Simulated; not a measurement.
Results of a calculation; reference values are marked as such.
Species: Rf65+. Configuration: [Kr] 4d1 5s2 (not the ground configuration).

Code: a radial shooting solver on a logarithmic mesh with Libxc functionals. Model: scalar-relativistic Kohn-Sham, PBE, spin-polarised, spherical densities, finite nucleus; open shells are filled with parallel spins first (spin-orbit coupling, left out, can overturn this in heavy ions); Fermi nuclear charge, rms radius 5.95 fm (estimated from 0.836 A^(1/3) + 0.57 fm).

Energy parts (eV):
part                       energy
total                  -946231.64
kinetic                1208344.99
electron-nucleus      -2300455.81
Hartree                 157365.19
exchange-correlation    -11486.02

Orbitals (lengths in bohr, moments of r in powers of bohr; r(90%) holds 90 % of the orbital's charge):
orbital,occ.,eigenvalue (eV),<r^4>,<r>,r(90%),<1/r>
1s up,1,-161709.5,9.866e-08,0.01124,0.0212,156.3
1s down,1,-161709.5,9.866e-08,0.01124,0.0212,156.3
2s up,1,-35038.01,0.00001257,0.04708,0.0741,36.95
2s down,1,-35036.17,0.00001257,0.04708,0.0741,36.96
2p up,3,-28471.48,0.00001328,0.04571,0.0750,28.38
2p down,3,-28469.81,0.00001328,0.04571,0.0750,28.38
3s up,1,-12028.46,0.0004203,0.1208,0.178,13.59
3s down,1,-12027.48,0.0004201,0.1207,0.177,13.59
3p up,3,-10232.20,0.0005467,0.1273,0.190,11.25
3p down,3,-10231.09,0.0005463,0.1272,0.190,11.25
3d up,5,-9009.500,0.0004174,0.1161,0.179,10.25
3d down,5,-9007.842,0.0004171,0.1161,0.179,10.25
4s up,1,-5673.566,0.006042,0.2418,0.343,6.499
4s down,1,-5668.405,0.006045,0.2418,0.343,6.499
4p up,3,-5016.306,0.008042,0.2583,0.369,5.631
4p down,3,-5011.243,0.008051,0.2584,0.369,5.630
4d up,1,-4529.700,0.008220,0.2563,0.373,5.196
4d down,0,-4524.643,0.008231,0.2564,0.373,5.196
4f up,0,-4147.115,0.005682,0.2331,0.342,4.896
4f down,0,-4143.013,0.005680,0.2330,0.342,4.898
5s up,1,-3270.782,0.04821,0.4118,0.572,3.738
5s down,1,-3268.875,0.04830,0.4120,0.572,3.736
5p up,0,-2970.189,0.06284,0.4386,0.611,3.338
5p down,0,-2968.513,0.06295,0.4388,0.611,3.336
6s up,0,-2129.754,0.2537,0.6277,0.860,2.432
6s down,0,-2128.921,0.2541,0.6279,0.860,2.431

The highest occupied level is 5s down at -3268.9 eV. The configuration is held as typed, so some empty levels lie below it. The density falls to 0.001 e/bohr^3 at r = 0.90 bohr. Spin moment in Bohr magnetons: 1. The spin density at the nucleus is -53.85 e/bohr^3 (1s -8.79, 2s -97.01, 3s 12.89, 4s -16.74, 5s 55.81).

The run behind this took 0.16 s of wall time on one thread (processor not recorded).
